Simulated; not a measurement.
A set of 12 reactions (atomization), with CCSD(T)/CBS values in kJ/mol:

```tsv
reaction	ΔE
`O=C(O)CS` → 2 C• + 4 H• + 2 O• + S•	3585.3
`CNC1(O)C=N1` → 3 C• + 6 H• + 2 N• + O•	4737.6
`[Al][I]` → Al• + I•	394.7
`N[SiH](F)P` → F• + 5 H• + N• + P• + Si•	3001.0
`FB1N=CN1` → B• + C• + F• + 2 H• + 2 N•	3037.3
`CBS[SiH2]C` → B• + 2 C• + 9 H• + S• + Si•	5061.3
`O=CB(O)O` → B• + C• + 3 H• + 3 O•	3547.2
`[CH3][Sn]([F])([F])[I]` → C• + 2 F• + 3 H• + I• + Sn•	2711.8
`BN=C=C` → B• + 2 C• + 4 H• + N•	3277.8
`C[B](C)[GeH3]` → B• + 2 C• + Ge• + 9 H•	4508.9
`CC(C)C(C)O` → 5 C• + 12 H• + O•	7107.0
`[Cl][Sn]([Cl])([Cl])[Br]` → Br• + 3 Cl• + Sn•	1307.4
```

Gas-phase electronic energies from the program, PBE0-D4/def2-TZVP geometries. CCSD(T)/CBS adds triple-zeta CCSD(T) − MP2 to the extrapolated MP2 energy (def2 sets, frozen cores). This one scheme is used for every species, atoms too. DFT in def2-TZVPP. B3LYP here is the variant with VWN-RPA as its local correlation; programs differ in this. Open shells (•) are unrestricted, without spin–orbit coupling. Spin–orbit coupling would lower the free atoms: a little for Al, B, C, Cl, F, O, S, Si; clearly for Br, Ge; strongly for I, Sn. Elements past krypton have def2 core potentials. Bonds to Br, Ge, I, Sn are less sure, by a few kJ/mol each and by 10 to 20 or more in all where they break to atoms, as the def2 sets lack core-valence functions. Scalar relativity is left out up to krypton. One conformer a species, not always the lowest.

(1) Give the mean, mean absolute and largest difference (level minus CCSD(T)/CBS, kJ/mol) for: PBE-D4, r2SCAN-D4, B3LYP-D4, ωB97X-V, B2PLYP, PBE, PBE0, B3LYP, HF/def2-TZVPP, MP2/def2-TZVPP, CCSD/def2-TZVPP, CCSD(T)/def2-TZVPP, SCS-MP2/def2-QZVPP, CCSD/CBS(def2). (Estimate.)

The largest T1 diagnostic in the set is 0.018, for Al• (customary mark 0.045).

CCSD(T)/CBS is a level of theory with its own doubt, and the functionals carry their triple-zeta basis error, so these figures describe this set and don't rank the functionals.

## Answers

(1) The calculation gave: 
```csv
level,mean,mean absolute,largest
PBE-D4,88.5,88.8,211.5
r2SCAN-D4,11.7,23.2,58.2
B3LYP-D4,-2.8,26.6,-73.0
ωB97X-V,10.5,20.7,36.3
B2PLYP,-39.0,43.0,-81.8
PBE,69.2,75.1,188.8
PBE0,-4.2,30.4,-75.1
B3LYP,-33.9,44.7,-114.6
HF/def2-TZVPP,-997.6,997.6,-1800.8
MP2/def2-TZVPP,-29.2,38.6,-82.2
CCSD/def2-TZVPP,-160.0,160.0,-250.5
CCSD(T)/def2-TZVPP,-100.4,100.4,-152.8
SCS-MP2/def2-QZVPP,11.6,21.2,50.2
CCSD/CBS(def2),-59.6,59.6,-100.7
```

Wall times of runs on species here (2 to 18 atoms): PBE-D4/def2-TZVPP single point (12 runs), 1.1 to 6 s each on 2 to 4 threads, plus one NVIDIA H100 GPU for one of the runs; r2SCAN-D4/def2-TZVPP single point (12 runs), 1.4 to 11 s each on 2 to 4 threads, plus one NVIDIA H100 GPU for one of the runs; MP2/def2-QZVPP single point (11 runs), 4.6 to 36 s each on 2 to 4 threads, plus one NVIDIA H100 GPU for one of the runs; CCSD(T)/def2-TZVPP single point (12 runs), 2.8 s to 12 min each on 2 to 4 threads, plus one NVIDIA H100 GPU for one of the runs. They ran on various AMD EPYC, Arm Neoverse and Intel Xeon processors (where recorded). Some hosts and some GPUs were shared, so the times are rough. The program was a development build.
